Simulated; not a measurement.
Calculated with an electronic-structure code (gas phase, PBE0-D4/def2-TZVP geometries, no zero-point term in ΔE). CBS: MP2 limit from def2 TZ/QZ plus the TZ coupled-cluster correction, frozen cores. This one scheme is used for every species. For Br outer-core shells are correlated without core-valence functions, which leaves a few kJ/mol of doubt a bond. Scalar relativity is left out up to krypton.

`B[SiH](C)Cl` + HBr → `C[SiH](Cl)Br` + BH₃  (cleavage of the Si–B bond)

```csv
species,MP2/def2-TZVPP energy (Eh)
`B[SiH](C)Cl`,-815.14374
HBr,-2573.28961
`C[SiH](Cl)Br`,-3361.96867
BH₃,-26.51393
```

Q: Work out ΔE.

A: ΔE = (-3361.96867) + (-26.51393) − (-815.14374) − (-2573.28961) = -0.04925 Eh = -129.3 kJ/mol. CCSD(T)/CBS gives -121.7 kJ/mol.

Largest T1 diagnostic among the species: 0.010.

From PBE to PBE0 (25 % exact exchange), in def2-TZVPP and without D4, ΔE moves by −7.5 kJ/mol. Leaving LDA and LC-ωPBE aside and taking each functional with its dispersion term where it has one, the values, not all of them listed here, spread over 20.0 kJ/mol, from BHLYP-D4 to PBE-D4. LDA lies +3.8 kJ/mol from PBE without D4.

Wall times of runs on species here (2 to 10 atoms): PBE-D4/def2-TZVPP single point (4 runs), 0.55 to 3.5 s each; PBE0-D4/def2-TZVP vibrational analysis (4 runs), 3.5 s to 2.7 min each. They ran on 2 to 4 threads of various AMD EPYC, Arm Neoverse and Intel Xeon processors (where recorded). Some hosts were shared, so the times are rough. The program was a development build.
